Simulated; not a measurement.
The numbers below are computed, except where a source is named.
All-electron atom: Ra28+ in [Kr] 4d10 4f14. Code: a radial shooting solver on a logarithmic mesh with Libxc functionals. Model: Dirac Kohn-Sham, relativistic LDA (MacDonald-Vosko exchange, VWN5 correlation), spin-unpolarised, spherical densities, finite nucleus; Fermi nuclear charge, rms radius 5.7211 fm.

Normalised radial functions P(r) = r R(r) (large component), r in bohr:

r,4p1/2,5s1/2,5p1/2
0.0008425,0.0343,0.1273,0.0191
0.001247,0.0499,0.1649,0.0277
0.001845,0.0738,0.2086,0.0410
0.002709,0.1101,0.2537,0.0612
0.004009,0.1683,0.2931,0.0936
0.005934,0.2589,0.3077,0.1439
0.008781,0.3936,0.2682,0.2186
0.013,0.5736,0.1398,0.3180
0.01923,0.7609,-0.0915,0.4206
0.02846,0.8327,-0.3598,0.4566
0.04179,0.5773,-0.4612,0.3073
0.06185,-0.1689,-0.1487,-0.1143
0.09153,-1.0428,0.4727,-0.5820
0.1355,-0.9560,0.5698,-0.4515
0.2005,0.6072,-0.3852,0.4781
0.2967,1.9552,-0.8890,0.8504
0.4391,1.4700,0.4565,-0.4227
0.6446,0.4258,1.5308,-1.4923
0.954,0.0361,0.7952,-0.8517
1.412,0.0006,0.0961,-0.1192
2.089,0.0000,0.0017,-0.0027

4p1/2: eigenvalue -1746.5 eV, 2 radial nodes at r = 0.0575, 0.177 bohr, <r> = 0.340 bohr, 90 % of the charge inside 0.493 bohr. 5s1/2 (empty): eigenvalue -898.19 eV, 4 radial nodes at r = 0.0168, 0.0683, 0.176, 0.397 bohr, <r> = 0.661 bohr, 90 % of the charge inside 0.921 bohr. 5p1/2 (empty): eigenvalue -839.14 eV, 3 radial nodes at r = 0.0566, 0.167, 0.397 bohr, <r> = 0.675 bohr, 90 % of the charge inside 0.946 bohr.

Run time: the run behind this needed 0.17 s (wall time) on one thread (processor not recorded).
